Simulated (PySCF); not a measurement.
# NMR parameters of SnCl(NHMe)3

SnCl(NHMe)3, C3H12ClN3Sn, point group C1.

Bonds: Sn1-Cl2, Sn1-N3, Sn1-N9, Sn1-N15, N3-C4, N9-C10, N15-C16. N3 carries H5; C4 carries H6, H7, H8; N9 carries H11; C10 carries H12, H13, H14; N15 carries H17; C16 carries H18, H19, H20.

GIAO calculations in PySCF 2.14.0 with density-fitted response routines on the PBE0-D3(BJ)/def2-SVP structure: isolated species, scalar relativity only through the core potential, equivalent atoms averaged; basis pcSseg-1 (def2-TZVP on Sn).

Question: Give the isotropic shieldings (ppm) with KT2, PBE0.

Answer: 
```csv
atoms,environment,KT2,PBE0
Cl2,chlorine bonded to Sn,944,985
N3/N9/N15,"nitrogen bonded to C, Sn, H",216.8,232.3
C4/C10/C16,"carbon bonded to N, 3 H",147.7,151.1
H6/H7/H8/H12/H13/H14/H18/H19/H20,hydrogen on a carbon bonded to N,28.16,28.40
H5/H11/H17,"hydrogen on a nitrogen bonded to C, Sn",30.71,31.19
HOMO–LUMO gap (eV),–,3.45,5.83
```

Question: And the chemical shifts, against references computed in the same way?

Answer: 
| atoms | nucleus, reference | KT2 | PBE0 |
| --- | --- | --- | --- |
| Cl2 | 35Cl, HCl | -1 | -42 |
| N3/N9/N15 | 15N, NH3 | 47.5 | 33.4 |
| C4/C10/C16 | 13C, TMS | 35.5 | 33.3 |
| H6/H7/H8/H12/H13/H14/H18/H19/H20 | 1H, TMS | 3.02 | 2.87 |
| H5/H11/H17 | 1H, TMS | 0.47 | 0.08 |

Question: Which part of the shielding of Cl2 depends on the functional?

Answer: Diamagnetic: KT2 1153, PBE0 1151 ppm; paramagnetic: KT2 -209, PBE0 -166 ppm. The diamagnetic part, set mainly by inner electrons, hardly moves; the paramagnetic part goes with low-lying magnetically allowed excitations and carries the spread.

Sn is described by an effective core potential, so it has no shielding of its own here; spin–orbit effects on the atoms bonded to it, which can be large, are absent, and the values of these neighbours are rough. The averaged N atoms aren't alike in the static structure (σ from 206 to 233 ppm); the average presumes fast exchange among these sites. Experimental scales use liquid or dissolved standards, which lie at an offset from isolated NH3 (liquid NH3: subtract about 20 ppm).

Wall time of the runs with 20 atoms in the input: PBE0/pcSseg-1 Sn:def2-TZVP NMR shielding, 56 s; KT2/pcSseg-1 Sn:def2-TZVP NMR shielding, 61 s. They ran on one thread of Arm Neoverse V2. The times give a sense of scale, and aren't a controlled comparison. The hosts were shared with other jobs.
